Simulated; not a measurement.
Reactions of `[CH3][GeH2][SeH]`.

Computed with an electronic-structure code on PBE0-D4/def2-TZVP structures; ΔE is electronic, products minus reactants. CCSD(T)/CBS adds triple-zeta CCSD(T) − MP2 to the extrapolated MP2 energy (def2 sets, frozen cores). This one scheme is used for every species, atoms too. No spin–orbit coupling; open shells (•) take unrestricted orbitals. Spin–orbit coupling would lower the free atoms: a little for Cl. Bonds to Br, Ge, Se are less sure, by a few kJ/mol each and by 10 to 20 or more in all where they break to atoms, as the def2 sets lack core-valence functions. Scalar relativity is left out up to krypton. One conformer a species, not always the lowest.

Question: Order these by ΔE at CCSD(T)/CBS, lowest first. (Estimate.)
A. `[CH3][GeH2][SeH]` + `N=CO` → `[CH3][GeH2]/[N]=C\O` + H₂Se
B. `[CH3][GeH2][SeH]` + SiH₄ → `[SiH3][SeH]` + `[CH3][GeH3]`
C. `[CH3][GeH2][SeH]` + PH₃ → `P[SeH]` + `[CH3][GeH3]`
D. `[CH3][GeH2][SeH]` + Cl• → `[CH3][GeH][SeH]`• + HCl
E. `[CH3][GeH2][SeH]` + `C1=NCO1` → `[SeH]C1=NCO1` + `[CH3][GeH3]`
F. `[CH3][GeH2][SeH]` + HBr → `[CH3][GeH2][Br]` + H₂Se
G. `[CH3][GeH2][SeH]` + `[CH3][AlH][OH]` → `[CH3][Al]([OH])[SeH]` + `[CH3][GeH3]`

Answer: D (-80.1 kJ/mol), G (-65.3 kJ/mol), F (-26.0 kJ/mol), B (+3.5 kJ/mol), C (+47.0 kJ/mol), A (+62.7 kJ/mol), E (+96.0 kJ/mol).

Largest T1 diagnostic: 0.015, for `C1=NCO1`.

Wall-clock times of runs on species here (2 to 12 atoms): PBE0-D4/def2-TZVP relaxation (17 runs), 0.65 to 45 s each; PBE0-D4/def2-TZVP vibrational analysis (15 runs), 1.5 s to 2.3 min each. They ran on 2 to 4 threads of various AMD EPYC, Arm Neoverse and Intel Xeon processors (where recorded). Some hosts were shared with other jobs. The program was a development build.
